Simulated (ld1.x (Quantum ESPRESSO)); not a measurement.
**How hard is this manganese (Mn) TM potential?**

Mn, norm-conserving Troullier–Martins (Kleinman–Bylander form), made with ld1.x (Quantum ESPRESSO) 7.5 (LDA (PZ), scalar-relativistic). Core [Ne] 3s2, reference 3p6 3d5 4s1 4p1. Waves: 4s (bound): rc 1.95 bohr; 3p (bound): rc 1.40 bohr; 3d (bound): rc 0.90 bohr. Local part: the d channel. Core correction: Bessel-smoothed model core inside 0.45 bohr.

Occupied shells without a wave of their own: 4p. They enter only through the test configuration that unscreens the potential, and ld1.x also counts them in the model core charge.

The pseudo-atom Hamiltonian at the reference potential is diagonalised in spherical Bessel functions j_l(qr) that vanish at 20 bohr, with q² up to the cutoff. All-electron valence levels (Ry): 4s -0.4621, 3p -4.1235, 4p -0.1649, 3d -0.6292.

Q: How do the lowest levels (Ry) of each channel move with the cutoff, and are there ghosts?

A:

```
cutoff (Ry)      s #1     s #2     p #1     p #2     d #1    d #2    f #1  Σ f·Δε (mRy)
          8   -3.2551  -0.4434  -1.7599  -0.0665   0.0244  0.0973  0.0942       17567.0
         18  -14.9792  -0.4606  -3.2809  -0.1249   0.0176  0.0856  0.0942        8331.5
         35  -23.7441  -0.4617  -4.0420  -0.1601  -0.0054  0.0647  0.0942        3614.0
         55  -28.4627  -0.4620  -4.1204  -0.1652  -0.1003  0.0455  0.0942        2663.6
         80  -30.5470  -0.4621  -4.1232  -0.1656  -0.2727  0.0386  0.0942        1784.3
        120  -31.3955  -0.4621  -4.1235  -0.1656  -0.5182  0.0353  0.0942         554.6
        200  -31.4957  -0.4621  -4.1236  -0.1657  -0.6274  0.0344  0.0942           8.5
        350  -31.5006  -0.4621  -4.1236  -0.1657  -0.6291  0.0344  0.0942           0.1
        400  -31.5007  -0.4621  -4.1236  -0.1657  -0.6291  0.0344  0.0942           0.0
```

Result: ghost state, extra bound levels that the all-electron valence spectrum of the same l lacks: s at -428.6 eV (a true bound ghost makes a file unfit for plane-wave use); 10 mRy is reached at 200 Ry and 1 mRy at 260 Ry.

Note: ghost state, extra bound levels that the all-electron valence spectrum of the same l lacks: s at -428.6 eV. A true bound ghost makes a file unfit for plane-wave use. ld1.x takes every shell without a wave as core, so the model core holds the 4p electrons as well and exchange and correlation see them twice. This cancels in the reference configuration, but the file is broken for other ones, and its errors say nothing about a proper core correction. Its largest configuration-test error is -903 meV.

The calculation behind this took 2.4 s (wall time) on one thread (processor not recorded).
